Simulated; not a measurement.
H2BO, SMILES `B[O+]` (charge 1, multiplicity 3).

Cartesian coordinates (Å):
```xyz
4

B     -0.0131     0.0004     0.0000
O      1.3675    -0.0471     0.0022
H     -0.7129    -1.0122    -0.0022
H     -0.6416     1.0588     0.0000
```
Charge +1, spin multiplicity 3.

**Question.** Give the CASSCF energy, the corrected energy and the weight of the reference for the program with frozen-core fic-MRCISD+Q@CASSCF(2e,2o)/cc-pVTZ // B3LYP-D3(BJ)/def2-TZVP.

**Answer.** 
* **CASSCF energy**: -100.2963 Ha
* **corrected energy**: -100.5904 Ha
* **weight of the reference**: 0.908
